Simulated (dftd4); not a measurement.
Here is a job for dftd4.
```
$ dftd4 mol.xyz --func revpbe --charge 0 --json dftd4.json --noedisp --property

# file mol.xyz
8

C      1.32121213    -0.04752068     0.20924314
C      0.07464245    -0.36098549     0.06857136
C     -1.23496167     0.20321704    -0.22073506
H      2.07780923    -0.78307192     0.44125838
H      1.70897339     0.97054785     0.10719621
H     -1.18325846     1.28763184    -0.38459813
H     -1.65268621    -0.25836983    -1.11613906
H     -1.91619542     0.01499689     0.60980591
```

Problem. What does this run give for the partial charges in atom order, dispersion energy?

Solution. 
```
Quantity                                                                                          Result
-----------------------------  -------------------------------------------------------------------------
partial charges in atom order  C1 -0.19, C2 -0.13, C3 -0.20, H4 0.11, H5 0.11, H6 0.10, H7 0.10, H8 0.10
dispersion energy                                                                         -8.20 kcal/mol
```
